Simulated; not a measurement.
Gas-phase reaction R1 → P1 + P2, each structure at its B3LYP-D3(BJ)/def2-TZVP stationary point, reached from a drawn start (curvature not checked).
R1: CH6O3Si (SMILES C[Si](O)(O)O), charge 0, multiplicity 1.
P1, CH3 (SMILES [CH3]) (charge 0, multiplicity 2, Z-matrix in Å and degrees):
```
C
H 1 1.0789
H 1 1.0789 2 120.00
H 1 1.0789 2 120.00 3 -180.00
```
P2, H3O3Si (SMILES O[Si](O)O) (charge 0, multiplicity 2):
```xyz
7

O     -0.4736     0.6436    -1.3289
Si    -0.3204    -0.2467     0.0487
O     -0.1862     0.7922     1.3201
O      1.0747    -1.1166    -0.0539
H     -1.2209     1.2460    -1.3900
H     -0.0371     0.4138     2.1916
H      1.1636    -1.7323    -0.7874
```

P less R. No zero-point or thermal terms; singlets are restricted closed shells; open shells are unrestricted. One arrangement of each flexible species, with no search for the lowest.

Cores are frozen in the correlated methods.

Codes used: the program. No computed number here is a measurement.

Estimate the reaction energy that MP2/cc-pV(T+d)Z returns for this input.

428 kJ/mol

Estimate the reaction energy that SCS-MP2/cc-pV(D+d)Z returns for this input.

416 kJ/mol

Predict the reaction energy from CCSD/cc-pV(T+d)Z.

411 kJ/mol
